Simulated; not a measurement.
Species: the uranium ion U3+. Configuration: [Rn] 5f3. Calculated with a radial shooting solver on a logarithmic mesh with Libxc functionals: scalar-relativistic Kohn-Sham, LDA (Slater exchange, Perdew-Zunger correlation), spin-polarised, spherical densities, finite nucleus; open shells are filled with parallel spins first (spin-orbit coupling, left out, can overturn this in heavy ions); Fermi nuclear charge, rms radius 5.8571 fm.

Local quantities along the radius. ELF = 1/(1 + alpha^2) is the electron localisation function; alpha = (tau - tau_W)/tau_unif compares the Pauli kinetic energy density with that of the uniform gas (summed over spins); -r V(r) is the screened charge that the Kohn-Sham potential of spin up presents (atomic units); 4 pi r^2 rho is in e/bohr. tau is taken from the large components.

r (bohr)	ELF	alpha	-r V(r)	4 pi r^2 rho
0.001001	1.000	0.02110	91.36	21.99
0.001356	0.999	0.02454	91.12	32.36
0.001853	0.999	0.03001	90.79	46.88
0.002511	0.999	0.03868	90.36	65.08
0.003403	0.997	0.05367	89.78	86.44
0.004611	0.993	0.08179	89.02	108.3
0.00625	0.981	0.1400	88.02	125.7
0.00847	0.931	0.2731	86.72	132.8
0.01148	0.743	0.5876	85.06	127.6
0.01556	0.428	1.155	82.95	117.8
0.02125	0.349	1.366	80.22	122.4
0.02881	0.567	0.8736	76.92	151.0
0.03904	0.741	0.5915	72.88	179.1
0.05291	0.628	0.7703	68.06	168.9
0.0717	0.358	1.340	62.43	143.5
0.09718	0.531	0.9390	56.02	160.9
0.1317	0.702	0.6516	48.97	168.5
0.1785	0.381	1.275	41.51	117.9
0.2439	0.476	1.049	33.69	114.4
0.3305	0.716	0.6305	26.40	117.7
0.4479	0.420	1.174	20.13	63.88
0.607	0.437	1.135	14.97	40.54
0.8227	0.631	0.7640	10.80	31.45
1.115	0.391	1.248	7.690	16.88
1.511	0.533	0.9360	5.646	10.17
2.048	0.619	0.7846	4.461	4.917
2.798	0.247	1.744	3.814	1.098
3.792	0.012	9.209	3.418	0.09822
5.139	0.000	108.1	3.163	0.002996

On this mesh the ELF has minima near r = 0.018, 0.072, 0.21, 0.52, 1.1 bohr, which separate the shells, and maxima near 0.039 (0.74), 0.13 (0.70), 0.33 (0.72), 0.82 (0.63), 1.8 (0.63).

Timing: the calculation behind this took 0.33 s on one thread (processor not recorded).
